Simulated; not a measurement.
The numbers below are computed, except where a source is named.
The cadmium ion Cd4+, configuration [Ar] 3d10 4s2 4p5 4d8 5s1 (not the ground configuration). Code: a radial shooting solver on a logarithmic mesh with Libxc functionals. Model: Dirac Kohn-Sham, PBE, spin-unpolarised, spherical densities, point nucleus; open shells are shared between the two j in proportion to 2j + 1.

Normalised radial functions P(r) = r R(r) (large component), r in bohr:

r           4s1/2    4d3/2
0.004173   0.1620   0.0001
0.004819   0.1791   0.0002
0.005521   0.1958   0.0003
0.006377   0.2137   0.0004
0.007306   0.2304   0.0005
0.00837    0.2463   0.0008
0.009666   0.2613   0.0012
0.01107    0.2728   0.0017
0.01269    0.2802   0.0024
0.01465    0.2822   0.0035
0.01679    0.2768   0.0050
0.01923    0.2624   0.0072
0.02221    0.2353   0.0104
0.02545    0.1968   0.0147
0.02916    0.1445   0.0206
0.03367    0.0736   0.0294
0.03858   -0.0071   0.0406
0.0442    -0.0988   0.0557
0.05104   -0.2023   0.0769
0.05848   -0.2983   0.1030
0.067     -0.3825   0.1359
0.07737   -0.4450   0.1792
0.08864   -0.4650   0.2281
0.1024    -0.4311   0.2879
0.1173    -0.3387   0.3496
0.1344    -0.1871   0.4128
0.1552     0.0264   0.4746
0.1778     0.2542   0.5201
0.2037     0.4720   0.5433
0.2352     0.6449   0.5320
0.2695     0.7098   0.4777
0.3088     0.6479   0.3745
0.3566     0.4338   0.2107
0.4086     0.1113   0.0106
0.4681    -0.2804  -0.2195
0.5406    -0.6968  -0.4729
0.6193    -1.0191  -0.6958
0.7096    -1.2163  -0.8769
0.8195    -1.2599  -0.9989
0.9388    -1.1563  -1.0360
1.076     -0.9548  -0.9982
1.242     -0.6969  -0.8907
1.423     -0.4649  -0.7467
1.644     -0.2687  -0.5752
1.883     -0.1417  -0.4173
2.157     -0.0656  -0.2795
2.491     -0.0247  -0.1659
2.854     -0.0083  -0.0913
3.27      -0.0023  -0.0447
3.777     -0.0005  -0.0181
4.327     -0.0001  -0.0066
4.957     0.0000  -0.0020
5.725     0.0000  -0.0004
6.559     0.0000  -0.0001

4s1/2: eigenvalue -166.88 eV, 3 radial nodes at r = 0.0381, 0.153, 0.425 bohr, <r> = 0.865 bohr, 90 % of the charge inside 1.25 bohr. 4d3/2: eigenvalue -69.058 eV, 1 radial node at r = 0.411 bohr, <r> = 1.11 bohr, 90 % of the charge inside 1.70 bohr.

Cost: the calculation behind this took 0.12 s of wall time on one thread (processor not recorded).
